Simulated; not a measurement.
Reactions of CH4SZn (`S[CH2][ZnH]`).

Program: an electronic-structure code. Geometries: PBE0-D4/def2-TZVP. ΔE: electronic, gas phase. CCSD(T)/CBS is the MP2 limit (def2-TZVPP, def2-QZVPP) plus CCSD(T) − MP2 in def2-TZVPP, frozen cores. This one scheme is used for every species. DFT in def2-TZVPP. For Ga outer-core shells are correlated without core-valence functions, which leaves a few kJ/mol of doubt a bond. Scalar relativity is left out up to krypton. Each species was taken in one conformer, which may not be the lowest. Close contacts that the SMILES don't draw, and that count in the energies: S···Al 2.54 Å in `[AlH2][O]CS`.

```
                                               reaction  ωB97M-V (eV)  r2SCAN-D4 (eV)
              `S[CH2][ZnH]` + CH₃OH → `COCS` + `[ZnH2]`          0.41            0.40
`S[CH2][ZnH]` + `[OH][AlH2]` → `[AlH2][O]CS` + `[ZnH2]`          0.45            0.39
             `S[CH2][ZnH]` + `BS` → `B[S][ZnH]` + CH₃SH         -1.15           -1.17
             `S[CH2][ZnH]` + NH₃ → `[NH2][ZnH]` + CH₃SH         -0.38           -0.39
`S[CH2][ZnH]` + `[SH][GaH2]` → `[ZnH][S][GaH2]` + CH₃SH         -1.30           -1.32
          `S[CH2][ZnH]` + CH₃NH₂ → `C[NH][ZnH]` + CH₃SH         -0.32           -0.34
            `S[CH2][ZnH]` + CH₃OH → `C[O][ZnH]` + CH₃SH         -0.60           -0.64
             `S[CH2][ZnH]` + HCl → `Cl[CH2][ZnH]` + H₂S          0.12            0.14
```

(1) Give the CCSD(T)/CBS values in the same order. (Best estimate.)

Largest T1 diagnostic: 0.017, for `B[S][ZnH]`.

## Answers

(1) The calculation gave: 0.52, 0.57, -1.18, -0.39, -1.34, -0.33, -0.61, 0.14 eV.

Wall times of runs on species here (2 to 10 atoms): PBE0-D4/def2-TZVPP single point (19 runs), 0.2 to 4.5 s each on 2 to 4 threads; B97M-V/def2-TZVPP single point (18 runs), 0.55 to 14 s each on 2 to 4 threads; MP2/def2-QZVPP single point (3 runs), 4.9 to 33 s each on 2 threads; PBE0-D4/def2-TZVP vibrational analysis (18 runs), 1.5 s to 3.9 min each on 2 to 4 threads. They ran on various AMD EPYC, Arm Neoverse and Intel Xeon processors (where recorded). Some hosts were shared, and the program was a development build.
